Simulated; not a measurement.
One change: `F/C=C/C(F)(F)F` becomes `FC(F)(F)C[O][GaH2]`.

PBE0-D4/def2-TZVP geometries, multiplicity 1. Each molecule was computed in one conformer, which needn't be the lowest.

Scalar relativity is left out up to krypton.

| property | `F/C=C/C(F)(F)F` |
| --- | --- |
| HOMO energy (PBE0/def2-TZVPP) / eV | -8.59 |
| HOMO–LUMO gap (B3LYP/def2-TZVPP) / eV | 7.41 |
| LUMO energy (PBE0/def2-TZVPP) / eV | -0.68 |
| zero-point energy (PBE0-D4/def2-TZVP) / kJ/mol | 131.8 |
| HOMO energy (PBE/def2-TZVPP) / eV | -7.24 |
| size of the dipole moment (ωB97M-V/def2-TZVPP) / D | 1.21 |

Problem. What does the change do to each property? (Best estimate.)

Solution. The program gave:
| property | `FC(F)(F)C[O][GaH2]` | shift |
| --- | --- | --- |
| HOMO energy (PBE0/def2-TZVPP) / eV | -8.54 | 0.05 |
| HOMO–LUMO gap (B3LYP/def2-TZVPP) / eV | 6.56 | -0.85 |
| LUMO energy (PBE0/def2-TZVPP) / eV | -1.47 | -0.79 |
| zero-point energy (PBE0-D4/def2-TZVP) / kJ/mol | 160.5 | 28.7 |
| HOMO energy (PBE/def2-TZVPP) / eV | -7.01 | 0.23 |
| size of the dipole moment (ωB97M-V/def2-TZVPP) / D | 2.27 | 1.06 |

With PBE0 the HOMO rises by 0.05 eV and the LUMO falls by 0.79 eV, so the gap narrows by about 0.84 eV. PBE moves the HOMO by 0.23 eV and ωB97M-V by -0.02 eV. The zero-point energy changes by 28.7 kJ/mol with +6 modes. Dipoles are sizes alone; their direction can turn.

Positive LUMOs are unbound, so they and the gaps depend on the basis.

B3LYP here is the variant with VWN-RPA as its local correlation; programs differ in this.

Wall times of runs on species here (9 to 11 atoms): PBE0-D4/def2-TZVPP single point (2 runs), 4.5 to 5.5 s each on 2 to 4 threads; PBE0-D4/def2-TZVP vibrational analysis (2 runs), 76 s to 4.6 min each on 2 to 4 threads, plus one NVIDIA H100 GPU for one of the runs. The processor was Arm Neoverse V2 (where recorded). Some hosts and some GPUs were shared with other jobs. The program was a development build.
